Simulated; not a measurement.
Values are calculated unless marked as measured or tabulated.
Problem. These are the eigenvalues of the occupied orbitals of an atom or ion with whole-number occupations (eV). Level of theory: scalar-relativistic Kohn-Sham, exchange-only LDA, spin-polarised, spherical densities, point nucleus (a radial shooting solver on a logarithmic mesh with Libxc functionals).

1s down: -122316.6
1s up: -122316.6
2s up: -23056.63
2s down: -23056.60
2p up: -18997.00
2p down: -18996.98
3s up: -5858.598
3s down: -5858.040
3p up: -4738.605
3p down: -4738.027
3d up: -3802.118
3d down: -3801.654
4s up: -1508.000
4s down: -1507.577
4p up: -1142.698
4p down: -1142.305
4d up: -787.4945
4d down: -787.0620
4f up: -414.8017
4f down: -414.1937
5s up: -336.4311
5s down: -334.3739
5p up: -222.2149
5p down: -219.5631
5d up: -105.5859
5d down: -102.3285
6s up: -49.2484
6s down: -45.6952
6p up: -22.3710
6p down: -19.5414
7s up: -3.4402
7s down: -2.8629
5f up: -2.0152

Which element is it, and in what charge state? The configuration may be excited. Open shells, if any, are filled with parallel spins first.

Solution. Z = 94, plutonium, charge 0: Pu in [Rn] 5f6 7s2. The list shows which subshells hold electrons but not how many an open one holds; the 1s level, -4495.1 hartree, gives Z - s = 94.8 by -(Z - s)^2/2, which with screening and relativity narrows Z to a few neighbours, and the depths of the outer levels then fix element, charge and occupations together.

Cost: the calculation behind this needed 4.3 s (wall time) on one thread (processor not recorded).
